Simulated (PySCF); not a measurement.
C₇H₁₃NSi.
Z-matrix (Å and degrees, PBE0-D3(BJ)/def2-SVP geometry), rows numbered from 1:
```
C 
C   1  1.3430
Si  2  1.8812  1  117.13
N   3  1.7530  2  108.06  1     1.75
C   4  1.2660  3  124.22  2  -126.81
C   5  1.4929  4  123.29  3  -179.92
C   2  1.4846  1  120.98  3  -179.51
C   7  1.5089  2  122.25  1   152.15
C   8  1.4928  7   60.46  2   109.78
H   1  1.0972  2  121.25  3   178.86
H   1  1.0935  2  121.55  3    -1.89
H   3  1.4952  2  111.42  1   120.05
H   3  1.5049  2  111.03  1  -120.13
H   5  1.1157  4  122.24  3     0.15
H   6  1.1028  5  110.14  4   121.46
H   6  1.0978  5  110.45  4     0.08
H   6  1.1028  5  110.14  4  -121.41
H   7  1.0960  2  113.46  1     6.59
H   8  1.0936  7  118.06  9  -108.46
H   8  1.0930  7  117.47  9   109.14
H   9  1.0933  7  117.74  8   108.53
H   9  1.0930  7  117.34  8  -109.18
```

The closed-shell ground state was solved at several levels (PySCF, density fitting, gas phase, non-relativistic).

```csv
level,basis functions,total energy (Eh),HOMO (eV),LUMO (eV),gap (eV),dipole (D)
wB97X-D/pcSseg-1,225,-618.5945,-8.69,1.31,10.00,1.45
PBE0/def2-SVPD,288,-617.9351,-6.90,-0.60,6.30,1.31
```

Problem. Estimate the row for PBE0/pcSseg-1, a basis of 225 functions; the other rows only guide the guess.

Solution. Total energy -618.1895 Eh, HOMO -6.89 eV, LUMO -0.54 eV, gap 6.35 eV, dipole 1.39 D.

Problem. Over all these levels, which gives the widest orbital gap and which the narrowest?

Solution. wB97X-D/pcSseg-1 (range-separated hybrid) has the widest, 10.00 eV, and PBE0/def2-SVPD (global hybrid, 25 % exact exchange) the narrowest, 6.30 eV. Functional and basis both differ between the two, so the spread mixes both effects.

Problem. How far do the dipole and the HOMO energy spread over the levels?

Solution. The dipole runs from 1.31 to 1.45 D (mean 1.38 D) and the HOMO from -8.69 to -6.89 eV.

One conformer stands for the species.

wB97X-D is run here without its empirical dispersion term; that term would change no orbital, density or response property at a fixed geometry.

Wall-clock times with 22 atoms in the input: PBE0/pcSseg-1 NMR shielding, 83 s; wB97X-D/pcSseg-1 NMR shielding, 1.8 min; TDDFT PBE0/def2-SVPD, 9.5 min. They ran on one thread of Arm Neoverse N1. Each time covers all that its run computed. The hosts were shared with other jobs, which can slow a run.
